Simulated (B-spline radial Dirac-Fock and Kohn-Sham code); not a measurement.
The L2-M23M23 Auger spectrum of Bk

System: atomic berkelium, 1s2 2s2 2p6 3s2 3p6 3d10 4s2 4p6 4d10 4f14 5s2 5p6 5d10 5f9 6s2 6p6 7s2.

Input of the calculation (task.json; shells as n, l, electrons):

```json
{"items": [{
  "Z": 97,
  "q": 0,
  "cfg": [[1, 0, 2], [2, 0, 2], [2, 1, 6], [3, 0, 2], [3, 1, 6], [3, 2, 10], [4, 0, 2], [4, 1, 6], [4, 2, 10], [4, 3, 14], [5, 0, 2], [5, 1, 6], [5, 2, 10], [5, 3, 9], [6, 0, 2], [6, 1, 6], [7, 0, 2]],
  "A": 247,
  "rrms": 5.8153,
  "do": ["binding", "quiet", "double"]
}]}
```

Run with: `python xray_run.py task.json out`

Method: ΔSCF Dirac-Fock with Breit, self-energy and vacuum polarisation, finite nucleus, configuration average. Computed with a B-spline atomic structure program. The two-hole levels come from diagonalising the Coulomb interaction among the jj configurations; intensities are independent-particle Coulomb rates. Kinetic energies are from the vacuum level. The model has no electron correlation. Open outer shells are spectators and are not coupled to the holes.

```
kinetic energy (eV)  J  leading jj holes (weight)  leading LS term (weight)  intensity (%)
            11960.4  0                M2M2 (1.00)                ³P0 (0.66)           29.5
            13138.0  2                M2M3 (1.00)                ¹D2 (0.67)           47.5
            13151.0  1                M2M3 (1.00)                ³P1 (1.00)           22.0
            14288.1  0                M3M3 (1.00)                ¹S0 (0.66)            0.6
            14314.4  2                M3M3 (1.00)                ³P2 (0.67)            0.4
```

The strongest line, by its leading LS label ¹D2, lies at 13138.0 eV. The mean weight of the leading component is 1.00 in jj and 0.73 in LS coupling, so jj labels describe these levels better.
